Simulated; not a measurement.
Values are calculated unless marked as measured or tabulated.
Ne3+, configuration [He] 2s1 2p3 3p1 (not the ground configuration).

Level of theory: scalar-relativistic Kohn-Sham, exchange-only LDA, spin-unpolarised, spherical densities, point nucleus (a radial shooting solver on a logarithmic mesh with Libxc functionals).

Energy parts (hartree):
total: -119.86390
kinetic: 120.12378
electron-nucleus: -270.55977
Hartree: 39.07123
exchange: -8.49913

Orbitals (lengths in bohr, moments of r in powers of bohr; <r^-3> diverges for s and p1/2; r(90%) holds 90 % of the orbital's charge):
[
 {"orbital": "1s", "occ.": "2", "eigenvalue (hartree)": "-34.09098", "<r^-3>": "-", "<r>": "0.1583", "r(90%)": "0.283", "<1/r>": "9.598"},
 {"orbital": "2s", "occ.": "1", "eigenvalue (hartree)": "-4.20980", "<r^-3>": "-", "<r>": "0.7765", "r(90%)": "1.21", "<1/r>": "1.884"},
 {"orbital": "2p", "occ.": "3", "eigenvalue (hartree)": "-3.41612", "<r^-3>": "17.92", "<r>": "0.7215", "r(90%)": "1.19", "<1/r>": "1.798"},
 {"orbital": "3p", "occ.": "1", "eigenvalue (hartree)": "-0.98559", "<r^-3>": "2.751", "<r>": "2.360", "r(90%)": "3.51", "<1/r>": "0.5812"}
]

The highest occupied level is 3p at -26.819 eV. Summed over all electrons, <r^2> = 9.123 bohr^2, which gives a Langevin (diamagnetic) susceptibility term of -7.23 x 10^-6 cm^3/mol. The density falls to 0.001 e/bohr^3 at r = 3.53 bohr.

Run time: the run behind this needed 0.06 s (wall time) on one thread of Arm Neoverse N1. The host was shared with other jobs.
